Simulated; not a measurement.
Ionisation ladder of nickel, from Ni I to Ni XII. Each ion is in the ground configuration listed by NIST, and IE = E(next ion) - E(this ion). Method: Dirac Kohn-Sham, PBEsol, spin-unpolarised, spherical densities, finite nucleus; open shells are shared between the two j in proportion to 2j + 1; Fermi nuclear charge, rms radius 3.7757 fm; computed with a radial shooting solver on a logarithmic mesh with Libxc functionals.

species,configuration,"IE, Delta-SCF (eV)",-e(HOMO) (eV),HOMO,<r> HOMO (bohr),"IE, NIST (eV)",kind,error (eV)
Ni I,[Ar] 3d8 4s2,6.265,5.662,4s1/2,2.79,7.640,exp.,-1.375
Ni II,[Ar] 3d9,20.334,12.857,3d5/2,1.07,18.169,exp.,+2.165
Ni III,[Ar] 3d8,37.437,28.240,3d5/2,0.970,35.19,exp.,+2.250
Ni IV,[Ar] 3d7,57.519,46.918,3d5/2,0.897,54.9,semi-emp.,+2.599
Ni V,[Ar] 3d6,80.126,68.310,3d5/2,0.841,76.1,semi-emp.,+4.066
Ni VI,[Ar] 3d5,104.97,92.064,3d5/2,0.795,108,semi-emp.,-3.0
Ni VII,[Ar] 3d4,131.87,117.95,3d5/2,0.757,132,theory,-0.1
Ni VIII,[Ar] 3d3,160.68,145.81,3d5/2,0.724,162,theory,-1.3
Ni IX,[Ar] 3d2,191.30,175.53,3d5/2,0.696,193.2,semi-emp.,-1.9
Ni X,[Ar] 3d1,223.65,207.01,3d5/2,0.670,224.7,semi-emp.,-1.0
Ni XI,[Ar],320.92,303.49,3p3/2,0.675,320,semi-emp.,+1.4
Ni XII,[Ne] 3s2 3p5,354.33,336.44,3p3/2,0.663,351.6,semi-emp.,+2.7

Reference values: NIST Atomic Spectra Database (exp. = measured, semi-emp. = semi-empirical, theory = theoretical value adopted there). Errors are taken from the NIST values before rounding. The ionisation energy per charge of the ion left behind rises most, in proportion, at Ni II ([Ar] 3d9), from 6.265 to 10.167 eV. Against the entries that are not theoretical the mean signed error is +0.7 % and the largest -18.0 %. Spin polarisation and multiplet splitting are left out, so open shells lie too high by an amount that depends on their filling.

Beside tabulated values, note that spin-unpolarised runs miss the spin-polarisation part of the exchange energy of open shells.

Time and hardware: 13 timed runs behind this took 0.05 to 2.8 s of wall time each (median 0.07 s), on one thread (processor not recorded).
